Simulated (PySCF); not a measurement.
CH₇AlO₂Si, SMILES C[SiH2][Al]([OH])[OH]. Atoms are numbered in the order given.

```xyz
12

Si    -0.7486     1.3295     0.0000
C      0.6846     2.5613     0.0000
Al     0.0335    -0.9692     0.0000
O      1.7196    -1.2229     0.0000
O     -1.0979    -2.2418     0.0000
H     -1.6198     1.5685    -1.1989
H     -1.6198     1.5685     1.1989
H      1.3177     2.4173     0.8884
H      0.3161     3.5984     0.0000
H      1.3177     2.4173    -0.8884
H      2.2116    -2.0444     0.0000
H     -0.9603    -3.1891     0.0000
```
Charge 0, spin multiplicity 1.

Geometry: PBE0-D3(BJ)/def2-SVP. The structure was generated by enumeration; whether it is a known compound was not checked. The values are those of a single conformer.

Two levels are set side by side: PBE/pcSseg-1 (PySCF) and PBE0/pcSseg-1 (PySCF). GIAO shifts against H2O (¹⁷O), TMS (²⁹Si), TMS (¹H), TMS (¹³C) at the same level; non-relativistic, no solvent, atoms listed together averaged. Differences are taken from unrounded values.

```tsv
quantity	PBE0	PBE	PBE minus PBE0
δ(²⁹Si) of Si1 (ppm)	-95.3	-98.6	-3.3
δ(¹³C) of C2 (ppm)	-7.9	-7.9	0.1
δ(¹H) of H6, H7 (ppm)	3.91	4.01	0.09
δ(¹H) of H11, H12 (ppm)	2.16	2.26	0.11
```

Rough cost on one machine, each run with all the roots and properties that it gave: PBE0 against PBE within a factor of 2.
